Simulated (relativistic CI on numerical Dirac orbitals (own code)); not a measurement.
## Slater and spin-orbit integrals, Ds7+

These numbers are calculated, not measured: Dirac-Coulomb-Breit CI, KLI orbitals optimised for each configuration, a model potential for QED, unscaled Slater integrals (own radial code, finite nucleus).

Slater integrals F^k, G^k are unscaled and averaged over j, outside the closed core [Xe] 4f14 5d10 5f14 6s2; ζ comes from projecting the Hamiltonian with its Breit term on Σ l·s of the shell.

- 6p⁶6d³: F^2(6d,6d) = 71128, F^4(6d,6d) = 48710, ζ(6d) = 11076 cm⁻¹; <r>(6d) = 1.523, <r^2>(6d) = 2.593 (bohr units).
- 6p⁶6d²7s: F^2(6d,6d) = 71244, F^4(6d,6d) = 48775, ζ(6d) = 11358, G^2(6d,7s) = 35899 cm⁻¹; <r>(6d) = 1.518, <r^2>(6d) = 2.579, <r>(7s) = 1.981, <r^2>(7s) = 4.333 (bohr units).
- 6p⁶6d²6f: F^2(6d,6d) = 71517, F^4(6d,6d) = 48977, ζ(6d) = 11563, F^2(6d,6f) = 45865, F^4(6d,6f) = 28473, G^1(6d,6f) = 45866, G^3(6d,6f) = 29131, G^5(6d,6f) = 21116, ζ(6f) = 526.08 cm⁻¹; <r>(6d) = 1.512, <r^2>(6d) = 2.559, <r>(6f) = 2.298, <r^2>(6f) = 5.918 (bohr units).

**Question.** Give the Racah parameters of the d shell in 6p⁶6d³.

**Answer.** B = F²/49 − 5F⁴/441 = 899 cm⁻¹ and C = 35F⁴/441 = 3866 cm⁻¹.

In this model ζ of a weakly bound d, f or g electron outside closed shells comes out too small, for d by up to a factor of two or three and at times with the wrong sign; that of an outer p electron is too small as well.

Averages of the first 10 configurations, taken without configuration mixing, which lowers the lowest level and can move excited configurations by several eV; other configurations of the list can lie among them:

```csv
Configuration,Parity,States,Average energy above the lowest level (eV)
6p⁶6d³,even,120,7.3
6p⁶6d²7s,even,90,16.6
6p⁶6d²6f,odd,630,48.6
6p⁶6d7s7p,odd,120,44.3
6p⁶6d²7p,odd,270,34.3
6p⁵6d⁴,odd,1260,69.2
6p⁶6d6f7s,odd,280,59.3
6p⁶6d²6g,even,810,76.6
6p⁶6d²7d,even,450,52.7
6p⁶6d²8s,even,90,54.0
```

Time and hardware: the calculation behind this took 6.4 s on one thread of Arm Neoverse V2. The host was shared with other jobs.
